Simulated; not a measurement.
Reactions of H$_{8}$N$_{4}$Ti (`[NH2][Ti]([NH2])([NH2])[NH2]`).

Program: an electronic-structure code. Geometries: PBE0-D4/def2-TZVP. ΔE: electronic, gas phase. CCSD(T)/CBS adds triple-zeta CCSD(T) − MP2 to the extrapolated MP2 energy (def2 sets, frozen cores). This one scheme is used for every species. Elements past krypton have def2 core potentials. For Sn, Ti, V outer-core shells are correlated without core-valence functions, which leaves a few kJ/mol of doubt a bond. Scalar relativity is left out up to krypton. Each species was taken in one conformer, which may not be the lowest.

Q: Order these by ΔE at CCSD(T)/CBS, lowest first. (An estimate is asked.)
A. `[NH2][Ti]([NH2])([NH2])[NH2]` + `CS[SiH](Cl)Cl` → `[NH2][Ti]([NH2])([NH2])[Cl]` + `CS[SiH](N)Cl`
B. `[NH2][Ti]([NH2])([NH2])[NH2]` + `CO[SiH2][SnH3]` → `C[O][Ti]([NH2])([NH2])[NH2]` + `N[SiH2][SnH3]`
C. `[NH2][Ti]([NH2])([NH2])[NH2]` + `F[Si]Cl` → `[NH2][Ti]([NH2])([NH2])[F]` + `N[Si]Cl`
D. `[NH2][Ti]([NH2])([NH2])[NH2]` + `CN(C)[SiH](O)O` → `C[N](C)[Ti]([NH2])([NH2])[NH2]` + `N[SiH](O)O`
E. `[NH2][Ti]([NH2])([NH2])[NH2]` + `C[N](C)[V](=[NH])([NH2])[NH2]` → `C[N](C)[Ti]([NH2])([NH2])[NH2]` + `[NH]=[V]([NH2])([NH2])[NH2]`

A: A (-0.77 eV), C (-0.58 eV), B (-0.32 eV), D (-0.18 eV), E (+0.10 eV).

Largest T1 diagnostic: 0.032, for `[NH]=[V]([NH2])([NH2])[NH2]`, so its coupled-cluster energy is less sure.

Wall times of runs on species here: PBE0-D4/def2-TZVP vibrational analysis (10 runs), 9.5 s to 8.4 min each. They ran on 2 to 4 threads of various AMD EPYC and Arm Neoverse processors (where recorded), plus one NVIDIA H100 GPU for 3 of the runs. Some shared hosts and GPUs; development build.
